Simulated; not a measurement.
# Cost against result

Saddle point of C2H8MgO, singlet (CH₄Mg ([CH3][MgH]) + CH₄O ([CH3][OH]) → C₂H₆MgO ([CH3][O][Mg][CH3]) + H₂; bonds formed: H2–H4; dative contacts that become bonds: Mg1–O5; bonds broken: Mg1–H2, H4–O5), PBE0-D4/def2-TZVP structure:

Mg1  (-0.019, -0.893, 0.248)
H2  (-0.925, -1.331, -1.374)
C3  (0.748, -1.689, 2.008)
H4  (-0.751, -0.272, -1.392)
O5  (-0.295, 0.682, -0.831)
C6  (-0.354, 1.988, -1.331)
H7  (0.376, -2.702, 2.191)
H8  (0.480, -1.085, 2.881)
H9  (1.841, -1.749, 1.985)
H10  (-1.392, 2.311, -1.467)
H11  (0.165, 2.065, -2.292)
H12  (0.126, 2.675, -0.628)
(Å)

Barriers are electronic and count from the start structure reached by relaxing down the imaginary mode.

Computed with an electronic-structure code (basis: as named in each row); correlated methods freeze the cores. The outer core shell of Li, Na, Mg and K is correlated. The def2 sets are not built for correlating such inner shells, so the correlated values are less sure here. B3LYP uses VWN-RPA correlation. Extrapolation: Hartree–Fock as exp(−7.88 √X), correlation as X^−2.97.

Times are rough, for one single point on 4 threads of a shared host (Arm Neoverse V2).

The estimate by CCSD(T) at an estimated basis limit (MP2 extrapolated from triple and quadruple zeta, plus CCSD(T) − MP2 in triple zeta) is 0.391 eV.

```
      method       basis  time (s)  barrier (eV)  method less estimate
          HF      STO-3G   under 1         1.098                 0.706
      PBE-D4      STO-3G   under 1        -0.026                -0.417
       SPW92    def2-SVP   under 1         0.040                -0.351
    B3LYP-D4       6-31G   under 1         0.399                 0.008
      PBE-D4    def2-SVP   under 1         0.185                -0.206
     PBE0-D4    def2-SVP   under 1         0.337                -0.054
       SPW92  def2-TZVPP   under 1         0.031                -0.360
      PBE-D4  def2-TZVPP         1         0.184                -0.208
     BLYP-D4  def2-TZVPP         1         0.246                -0.145
    BHLYP-D4  def2-TZVPP         2         0.521                 0.130
    B3LYP-D4  def2-TZVPP         2         0.351                -0.041
     PBE0-D4  def2-TZVPP         2         0.326                -0.065
CAM-B3LYP-D4  def2-TZVPP         2         0.389                -0.002
   r2SCAN-D4  def2-TZVPP         3         0.239                -0.152
  r2SCAN0-D4  def2-TZVPP         3         0.353                -0.038
     wB97M-V    def2-SVP         3         0.439                 0.048
      B2PLYP  def2-TZVPP         3         0.354                -0.037
    PBE-QIDH  def2-TZVPP         3         0.386                -0.005
     CCSD(T)    def2-SVP         4         0.515                 0.124
  RPA on PBE  def2-TZVPP         5         0.449                 0.058
     wB97X-V  def2-TZVPP         6         0.440                 0.048
     wB97M-V  def2-TZVPP         6         0.441                 0.050
      B97M-V  def2-TZVPP         7         0.476                 0.085
         MP2  def2-QZVPP        15         0.310                -0.082
     CCSD(T)  def2-TZVPP       120         0.447                 0.056
```

All methods are single points on the PBE0-D4 structures; a negative value means that the method puts the saddle structure below the start.

No T1 diagnostic of these runs exceeds 0.012.

Labels in which every atom is bracketed show which atoms are joined, not bond orders.
